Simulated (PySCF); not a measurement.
C2H10O2Si2, SMILES C[C@H](O)[SiH2]O[SiH3]. Heavy atoms are numbered as in [CH3:1][C@H:2]([OH:3])[SiH2:4][O:5][SiH3:6]. Hydrogens are named by the atom that carries them.

Coordinates come from a ωB97X-D3(BJ)/def2-SVP optimisation. The structure was generated by enumeration; whether it is a known compound was not checked. One conformer was computed; it need not be the lowest.

Calculation: HF/def2-TZVP (PySCF).

ESP charges are fitted to the potential on shells at 1.4 to 2.0 van der Waals radii. Atomic charges (e), one atom of each kind:

```tsv
atom	Mulliken	ESP fit	IAO	Löwdin	meta-Löwdin
C1 (CH3)	-0.35	-0.60	-0.37	-0.29	-0.29
C2 (CH)	0.03	0.38	-0.16	-0.45	-0.07
O3 (OH)	-0.54	-0.67	-0.60	-0.06	-0.58
Si4 (SiH2)	0.58	0.22	1.17	0.29	1.02
O5	-0.65	-0.30	-0.98	-0.10	-0.94
Si6 (SiH3)	0.48	0.46	1.07	0.24	0.93
H on C1	0.12	0.17	0.13	0.12	0.10
H on C2	0.08	0.06	0.13	0.13	0.10
H on O3	0.34	0.40	0.36	0.18	0.34
H on Si4	-0.06	-0.06	-0.19	-0.05	-0.16
H on Si6	-0.06	-0.09	-0.20	-0.06	-0.16
```

Computed Mayer and Wiberg (Löwdin basis) orders of the bonds:
```tsv
bond	Mayer	Wiberg
C1–C2	0.98	1.28
C2–O3	0.89	1.49
C2–Si4	0.99	1.04
Si4–O5	0.97	1.46
O5–Si6	1.03	1.54
```
